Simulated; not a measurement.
CH6FNO2Si can be A, `NC(O)(F)[SiH2]O`, or B, `CO[Si](N)(O)F`.

Isolated molecules relaxed with PBE0-D4/def2-TZVP; ΔE leaves out vibrations. CCSD(T)/CBS adds triple-zeta CCSD(T) − MP2 to the extrapolated MP2 energy (def2 sets, frozen cores). DFT in def2-TZVPP. B3LYP here is the variant with VWN-RPA as its local correlation; programs differ in this. One conformer a species, not always the lowest.

Q: Which isomer does CCSD(T)/CBS put lower? Give the gap. (An estimate is asked.)

A: The calculation gave: B, by 446.2 kJ/mol.

Q: Give E(B) − E(A) in kJ/mol with PBE0-D4, B3LYP, CCSD/def2-TZVPP, B3LYP-D4, B2PLYP, HF/def2-TZVPP, PBE-D4. (Best estimate.)

A: The calculation gave: PBE0-D4 -419.0, B3LYP -433.6, CCSD/def2-TZVPP -447.2, B3LYP-D4 -433.9, B2PLYP -443.1, HF/def2-TZVPP -468.7, PBE-D4 -398.6. None reverses the order clearly.

Largest T1 diagnostic: 0.012.

In def2-TZVPP, CCSD(T) changes the Hartree–Fock value by +28.6 kJ/mol (the triples alone add +7.1 kJ/mol) and MP2 changes it by +14.8 kJ/mol. From PBE to PBE0 (25 % exact exchange), in def2-TZVPP and without D4, E(B) − E(A) moves by −20.4 kJ/mol.

Wall-clock times of runs on species here (12 atoms): PBE-D4/def2-TZVPP single point (2 runs), 2.9 to 6 s each; CCSD(T)/def2-TZVPP single point (2 runs), 3.7 to 7.6 min each. They ran on 4 threads of Intel Xeon Platinum 8259CL or Intel Xeon at 2.5 GHz. The hosts were shared, and the program was a development build.
